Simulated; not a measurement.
Results of a calculation; reference values are marked as such.
Species: Lr14+. Configuration: [Hg] 5f8 6p1 (the NIST ground configuration).

Code: a radial shooting solver on a logarithmic mesh with Libxc functionals. Model: scalar-relativistic Kohn-Sham, LDA (Slater exchange, Perdew-Wang correlation), spin-polarised, spherical densities, finite nucleus; open shells are filled with parallel spins first (spin-orbit coupling, left out, can overturn this in heavy ions); Fermi nuclear charge, rms radius 5.95 fm (estimated from 0.836 A^(1/3) + 0.57 fm).

Energy parts (eV):
total: -1018104.37
kinetic: 1265479.34
electron-nucleus: -2616584.87
Hartree: 348066.36
exchange-correlation: -15065.20

Orbitals (lengths in bohr, moments of r in powers of bohr; <r^-3> diverges for s and p1/2; r(max) is where P^2 peaks):
orbital	occ.	eigenvalue (eV)	<r^-3>	r(max)	<r^4>	<1/r>
1s up	1	-153911.2	-	0.006499	1.047e-07	152.9
1s down	1	-153911.1	-	0.006499	1.047e-07	152.9
2s up	1	-30336.47	-	0.04018	0.00001347	36.12
2s down	1	-30336.32	-	0.04018	0.00001347	36.12
2p up	3	-24098.49	78050	0.03567	0.00001404	27.98
2p down	3	-24098.33	78050	0.03567	0.00001404	27.98
3s up	1	-8127.828	-	0.1148	0.0004743	13.13
3s down	1	-8126.429	-	0.1148	0.0004743	13.13
3p up	3	-6438.938	19810	0.1206	0.0006263	10.89
3p down	3	-6437.454	19810	0.1206	0.0006262	10.89
3d up	5	-5221.927	1955	0.09920	0.0004930	9.951
3d down	5	-5220.694	1956	0.09919	0.0004929	9.952
4s up	1	-2397.314	-	0.2544	0.009069	5.764
4s down	1	-2396.254	-	0.2544	0.009066	5.763
4p up	3	-1847.846	5534	0.2777	0.01350	4.890
4p down	3	-1846.840	5534	0.2777	0.01348	4.890
4d up	5	-1384.234	508.8	0.2801	0.01646	4.405
4d down	5	-1383.123	508.8	0.2801	0.01642	4.406
4f up	7	-924.8746	118.4	0.2379	0.01604	4.066
4f down	7	-923.3880	118.4	0.2380	0.01598	4.067
5s up	1	-765.3114	-	0.5130	0.1390	2.705
5s down	1	-761.2440	-	0.5124	0.1380	2.712
5p up	3	-584.7915	1509	0.5763	0.2333	2.290
5p down	3	-579.9643	1518	0.5754	0.2317	2.296
5d up	5	-419.9947	121.8	0.6363	0.3967	1.962
5d down	5	-414.6984	122.6	0.6349	0.3947	1.967
5f up	7	-263.2862	20.64	0.7213	0.8855	1.581
5f down	1	-257.7423	20.73	0.7194	0.8943	1.582
6s up	1	-307.5600	-	1.009	1.945	1.305
6s down	1	-302.3320	-	1.010	1.975	1.300
6p up	1	-250.2885	408.4	1.160	3.371	1.114
6p down	0	-245.6777	400.7	1.163	3.462	1.105

The highest occupied level is 6p up at -250.29 eV. Spin moment in Bohr magnetons: 7. Summed over all electrons, <r^2> = 21.82 bohr^2, which gives a Langevin (diamagnetic) susceptibility term of -17.3 x 10^-6 cm^3/mol. The density falls to 0.001 e/bohr^3 at r = 2.23 bohr.

Run time: the run behind this needed 0.34 s of wall time on one thread (processor not recorded).
